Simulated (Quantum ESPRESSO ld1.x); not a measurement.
Q: Coherent X-ray form factor from a spherical all-electron density. Calculated with ld1.x of Quantum ESPRESSO 7.5: scalar-relativistic Kohn-Sham, LDA (Slater exchange, VWN5 correlation), spin-polarised, spherical densities, point nucleus.

sin(theta)/lambda (1/angstrom),f0 (electrons)
0.05,87.459
0.1,83.722
0.15,79.291
0.2,74.944
0.25,70.841
0.3,66.997
0.4,60.135
0.5,54.266
0.6,49.153
0.8,40.744
1,34.349
1.25,28.203
1.5,23.378
2,17.055

The species is in the configuration that NIST lists as its ground one. Which atom or ion scatters so?

A: The thorium ion Th+, [Rn] 6d1 7s2. Extrapolating in s^2 from the first two rows gives f0(0) = 88.7, near the electron count 89; among species with that count, the fall with angle is slower the higher Z, and the table is that of Z = 90; from so few rows the species is fixed only to a neighbour or two.

Timing: the run behind this took 1.3 s of wall time on one thread (processor not recorded).
